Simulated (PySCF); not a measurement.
Species: C3H12NSi2 (doublet state).
Geometry (GFN2-xTB, Å), atoms numbered from 1 in this order:
```
atom  x, y, z in Å
C1    -1.3552   -1.4969   -0.3755
C2    -1.4646   -0.5737    0.7649
N3    -0.6185    0.6076    0.5720
C4    -1.0808    1.4927   -0.4666
Si5    1.0694    0.5409    0.9579
Si6    2.4162   -0.5324   -0.5909
H7    -2.0423   -1.4338   -1.1983
H8    -0.4257   -2.0099   -0.5416
H9    -1.1248   -1.0475    1.6906
H10   -2.4964   -0.2324    0.9017
H11   -2.1469    1.6912   -0.3322
H12   -0.5399    2.4344   -0.3942
H13   -0.9305    1.0895   -1.4744
H14    1.4191    1.9601    1.1224
H15    1.0736   -0.0937    2.2833
H16    3.8123   -0.0896   -0.5251
H17    1.9836   -0.3084   -1.9776
H18    2.4427   -1.9918   -0.4280
```

The hyperfine couplings belong to this conformer and change with its torsions.

As a line formula: `[CH2]CN(C)[SiH2][SiH3]` [radical].

Method used: PySCF, UKS B3LYP, pcH-1 on C H N Si, non-relativistic, mean-field spin-orbit, GIAO. One conformer (not necessarily the lowest) at the GFN2-xTB geometry, without solvent, vibrations or thermal averaging. The geometry wasn't refined by DFT: couplings that depend on bond lengths, twists or pyramidal angles can differ widely from those at the functional's own minimum. The SCF solution wasn't tested for stability.

The Mulliken spin populations are largest on C1 (+1.05), N3 (+0.08) and C2 (-0.07). No atom but C1 exceeds +0.15. The positive populations add up to 1.16 and the negative ones to -0.16, together 2S = 1. The angles at C1 add up to 357.1°, so it is nearly planar; its axial dipolar tensor and the negative couplings of its protons fit spin in a p orbital normal to that plane.

Q: McConnell's relation a(H) = Q·ρ ties the coupling of a proton on a planar π carbon to the spin population of that carbon. What Q do the computed values give?

A: 
```json
{"H": "H7", "C": "C1", "ρ(C)": "+1.054", "a(H) (G)": "-21.06", "a/ρ (G)": "-20.0"}
{"H": "H8", "C": "C1", "ρ(C)": "+1.054", "a(H) (G)": "-20.86", "a/ρ (G)": "-19.8"}
```

These protons share one ρ (within 0.01), so their mean ratio, Q = -19.9 G, is no test of linearity.

Q: List the C–H protons on four-coordinate carbons next to a three-coordinate spin centre, with their couplings and θ (C–H bond against the normal to the plane of the centre's neighbours, projected along the bond that joins the two).

A: 
```
β H  on  centre  θ (°)  cos²θ   a (G)
 H9  C2      C1     49   0.43  +15.76
H10  C2      C1     72   0.09   +1.34
```

Couplings in gauss use g_iso = 2.0026.

Cost: the PySCF run behind this (18 atoms in its input) took 3 min on one thread of Intel Xeon at 2.5 GHz, with a peak memory of 0.97 GiB. The host was shared, so the time is rough.
